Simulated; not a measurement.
Q: Name a neutral molecule of B, C, F, Si and H with LUMO energy (PBE0/def2-TZVPP) between -1.55 and -1.25 eV and HOMO energy (PBE/def2-TZVPP) between -6.90 and -6.60 eV (PBE0-D4/def2-TZVP geometry).

A: `BC(F)[SiH2][SiH3]` (-1.38 eV, -6.80 eV); `B[SiH2]C(B)F` (-1.44 eV, -6.81 eV); `CB(F)[SiH2]F` (-1.38 eV, -6.67 eV); `FB([SiH3])C[SiH3]` (-1.38 eV, -6.70 eV). Other molecules can fit too; these were computed, each in one conformer that needn't be the lowest.

Wall time of a run on species here: PBE0-D4/def2-TZVP vibrational analysis, 3.5 min. It ran on 4 threads of Arm Neoverse V1. Shared host; development build.
